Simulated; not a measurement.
Consider the formal exchange of groups at the Al–C bond: `C=C(I)[CH2][AlH2]` + `F/C=C/[SiH3]` → `F/[C]([AlH2])=C\[SiH3]` + `C=C(C)I`.

Isolated molecules relaxed with PBE0-D4/def2-TZVP; ΔE leaves out vibrations. CBS: MP2 limit from def2 TZ/QZ plus the TZ coupled-cluster correction, frozen cores. Double bonds are as drawn, so ΔE can hold a change between cis and trans. DFT in def2-TZVPP. def2 core potentials past Kr. For I outer-core shells are correlated without core-valence functions, which leaves a few kJ/mol of doubt a bond. One conformer a species, not always the lowest. Close contacts that the SMILES don't draw, and that count in the energies: Al···I 2.94 Å in `C=C(I)[CH2][AlH2]`.

```
             level  ΔE (kJ/mol)
            PBE-D4         17.2
           ωB97X-V          5.0
           ωB97M-V          8.6
               PBE         14.2
     HF/def2-TZVPP        -14.2
SCS-MP2/def2-TZVPP          5.9
   CCSD/def2-TZVPP          3.3
    MP2/def2-QZVPP         14.7
```

Problem. What does CCSD(T)/CBS give? (Best estimate.)

Solution. Computed: +9.8 kJ/mol. The listed levels differ from it by 7.4, -4.8, -1.2, 4.4, -24.0, -3.9, -6.5, 4.9 kJ/mol.

Largest T1 diagnostic among the species: 0.013.

The D4 term adds +5.0 kJ/mol with B3LYP and +2.6 kJ/mol with PBE0; it sums over pairs of atoms, weighted by their polarisabilities, and B3LYP, whose exchange is more repulsive, gets the larger term. In def2-TZVPP, CCSD(T) changes the Hartree–Fock value by +21.3 kJ/mol (the triples alone add +3.8 kJ/mol) and MP2 changes it by +27.2 kJ/mol.

B3LYP here is the variant with VWN-RPA as its local correlation; programs differ in this.

CCSD(T)/CBS has its own doubt, a few kJ/mol and more with outer-core shells, so smaller differences from it don't rank the levels.

Wall times of runs on species here (9 to 11 atoms): PBE-D4/def2-TZVPP single point (4 runs), 2.1 to 3.1 s each; wB97X-V/def2-TZVPP single point (4 runs), 6.5 to 11 s each; B97M-V/def2-TZVPP single point (2 runs), 9.5 to 14 s each; MP2/def2-QZVPP single point (4 runs), 16 to 36 s each; PBE0-D4/def2-TZVP relaxation (4 runs), 18 to 44 s each; PBE0-D4/def2-TZVP vibrational analysis (2 runs), 2.1 to 4 min each. They ran on 2 to 4 threads of Arm Neoverse V1 (where recorded). Some hosts were shared, so the times are rough. The program was a development build.
